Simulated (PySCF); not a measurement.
Isomers of C8H7BrO, one conformer each; single-point electronic energies without zero-point terms and without any empirical dispersion term.

All values: PBE0/pcSseg-1 (PySCF, non-relativistic), each on one gas-phase PBE0-D3(BJ)/def2-SVP geometry that isn't relaxed in the solvent. The solvent is an IEF-PCM continuum (Bondi radii, 1.10 Å for H, scaled by 1.2). Specific hydrogen bonds and non-electrostatic terms are outside this model. Spin–orbit coupling is left out although an atom past zinc is present.

```
              isomer  relative energy, gas (kJ/mol)  dipole (D)
`Cc1cccc(C(=O)Br)c1`                            0.0        4.31
  `Cc1ccccc1C(=O)Br`                            7.4        3.85
```

Question: How do the relative energies look in cyclohexane (ε = 2.017)?

Answer: 
```csv
isomer,"relative energy, solvent (kJ/mol)",E(solvent) − E(gas) (kJ/mol),dipole in solvent (D)
`Cc1cccc(C(=O)Br)c1`,0.0,-8.0,4.83
`Cc1ccccc1C(=O)Br`,7.9,-7.5,4.34
```

The order is unchanged. Conformers: `[CH3:1][c:2]1[cH:3][cH:4][cH:5][c:6]([C:7](=[O:8])[Br:9])[cH:10]1` with C5–C6–C7–O8 0°; `[CH3:1][c:2]1[cH:3][cH:4][cH:5][cH:6][c:7]1[C:8](=[O:9])[Br:10]` with C6–C7–C8–O9 -176°. `Cc1cccc(C(=O)Br)c1` gains most from the continuum, and it has the largest gas-phase dipole. The gains span 0.5 kJ/mol, the gas-phase energies 7.4 kJ/mol.

Time and hardware: 4 timed runs behind this (PBE0/pcSseg-1 NMR shielding; inputs of 17 atoms) needed 53 to 95 s of wall time each, on one thread of Arm Neoverse N1 or Arm Neoverse V2. The hosts were shared, so the times are rough.
